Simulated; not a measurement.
One start relaxed at several levels (unnamed code in def2-TZVP; correlated levels with the program's default frozen cores; r2SCANh unrestricted, CAM-B3LYP unrestricted, MP2 restricted): CuH, multiplicity 1.

```xyz
2

Cu     0.3768     0.1209    -0.5988
H     -0.3768    -0.1209     0.5988
```
Charge 0, spin multiplicity 1.

MP2 started from a stationary point reached with r2SCANh/def2-TZVP. Bonds are judged by distance (1.2 times the sum of covalent radii, 1.32 for bridging hydrogen, 1.5 where pieces are held stiffly; atoms across a flat four-ring of two O, N, S or halogen bridges, and doubly bridged s-block atoms, are not joined).

```json
[
 {"level": "r2SCANh", "first stationary point": "minimum", "lowering from it (kcal/mol)": "0.0", "final structure": "same bonds", "point group": "C∞v", "Cu–H bonds (Å)": "1.466", "lowest mode (cm⁻¹)": "1929", "rough cost (core-s, shared machine)": "20"},
 {"level": "CAM-B3LYP", "first stationary point": "minimum", "lowering from it (kcal/mol)": "0.0", "final structure": "same bonds", "point group": "C∞v", "Cu–H bonds (Å)": "1.479", "lowest mode (cm⁻¹)": "1895", "rough cost (core-s, shared machine)": "10"},
 {"level": "MP2", "first stationary point": "minimum", "lowering from it (kcal/mol)": "0.0", "final structure": "same bonds", "point group": "C∞v", "Cu–H bonds (Å)": "(withheld)", "lowest mode (cm⁻¹)": "(withheld)", "rough cost (core-s, shared machine)": "9 (from a pre-relaxed start)"}
]
```

Estimate the withheld MP2 entries.


- MP2, Cu–H bonds (Å): 1.447
- MP2, lowest mode (cm⁻¹): 2004

No other multiplicity that converged ends lower.
r2SCANh, CAM-B3LYP: At the end point <S²> = 0.00.
MP2: Frozen core orbitals: 5, fewer than the noble-gas cores hold.
